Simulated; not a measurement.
A set of 12 reactions (hydrogenolysis), with CCSD(T)/CBS values in kJ/mol:

```csv
reaction,ΔE
`CO[SiH2][AlH][CH3]` + H₂ → `[CH3][AlH][SiH3]` + CH₃OH,54.2
`C[CH]([GeH3])Br` + H₂ → `CCBr` + GeH₄,-36.3
`CC1OC[Se]1` + H₂ → `C1OC[Se]1` + CH₄,-41.2
`C[SiH2][Al]([CH3])[OH]` + H₂ → `[CH3][Al]([OH])[SiH3]` + CH₄,-34.5
`OB[SiH](O)F` + H₂ → `B[SiH](O)F` + H₂O,123.0
`C[SiH2][Al]1[CH2][SiH2]1` + H₂ → `[SiH3][Al]1[CH2][SiH2]1` + CH₄,-30.7
`C#C[SiH]1CS1` + H₂ → `C#C` + `C1[SiH2]S1`,19.2
`CB[SiH]1C[SiH2]1` + H₂ → `C1[SiH2][SiH2]1` + `BC`,20.1
`C=C[SiH2]C(=O)S` + H₂ → `O=C([SiH3])S` + `C=C`,-13.9
`F[SiH](Cl)[GeH2][Cl]` + H₂ → `F[SiH](Cl)[GeH3]` + HCl,43.2
`[SiH3]B1CN1` + H₂ → `B1CN1` + SiH₄,-21.3
`CO/C(F)=C/F` + H₂ → `CO/C=C/F` + H–F,-97.9
```

Calculated with an electronic-structure code (gas phase, PBE0-D4/def2-TZVP geometries, no zero-point term in ΔE). CBS: MP2 limit from def2 TZ/QZ plus the TZ coupled-cluster correction, frozen cores. This one scheme is used for every species. Double bonds are as drawn, so ΔE can hold a change between cis and trans. Functionals use def2-TZVPP. B3LYP here is the variant with VWN-RPA as its local correlation; programs differ in this. For Br, Ge, Se outer-core shells are correlated without core-valence functions, which leaves a few kJ/mol of doubt a bond. Scalar relativity is left out up to krypton. Each species was taken in one conformer, which may not be the lowest.

Problem. Give the mean, mean absolute and largest difference (level minus CCSD(T)/CBS, kJ/mol) for: PBE-D4, PBE0-D4, ωB97X-V, ωB97M-V, B2PLYP, PBE0, B3LYP, HF/def2-TZVPP, CCSD/def2-TZVPP, MP2/def2-QZVPP, SCS-MP2/def2-QZVPP, HF/CBS(def2), MP2/CBS(def2), CCSD/CBS(def2). (An estimate is asked.)

Solution. The calculation gave: 
```
             level   mean  mean absolute  largest
            PBE-D4    5.9            7.7     27.1
           PBE0-D4    0.8            4.5     11.2
           ωB97X-V   -2.4            6.0    -17.7
           ωB97M-V   -0.5            4.2     13.8
            B2PLYP   -4.5            6.8    -14.3
              PBE0   -4.3            6.6    -17.3
             B3LYP   -9.2           12.2    -24.3
     HF/def2-TZVPP  -25.1           26.5    -94.8
   CCSD/def2-TZVPP   -6.8            7.2    -19.0
    MP2/def2-QZVPP    5.2            5.9     10.7
SCS-MP2/def2-QZVPP   -0.7            2.7     -9.5
      HF/CBS(def2)  -25.3           26.5    -95.3
     MP2/CBS(def2)    5.8            6.8     11.6
    CCSD/CBS(def2)   -5.5            5.5    -17.2
```

The largest T1 diagnostic in the set is 0.017, for `O=C([SiH3])S` (customary mark 0.02).

CCSD(T)/CBS is a level of theory with its own doubt, and the functionals carry their triple-zeta basis error, so these figures describe this set and don't rank the functionals.

Wall times of runs on species here (2 to 14 atoms): PBE-D4/def2-TZVPP single point (35 runs), 0.1 to 14 s each on 2 to 4 threads; B97M-V/def2-TZVPP single point (28 runs), 0.15 to 46 s each on 2 to 4 threads; wB97X-V/def2-TZVPP single point (35 runs), 0.15 to 36 s each on 2 to 4 threads; wB97M-V/def2-TZVPP single point (35 runs), 0.15 to 50 s each on 2 to 4 threads; MP2/def2-QZVPP single point (23 runs), 3.9 to 87 s each on 2 to 4 threads, plus one NVIDIA H100 GPU for one of the runs; PBE0-D4/def2-TZVP vibrational analysis (28 runs), 0.15 s to 11 min each on 2 to 4 threads. They ran on various AMD EPYC, Arm Neoverse and Intel Xeon processors (where recorded). Some hosts and some GPUs were shared, and the program was a development build.
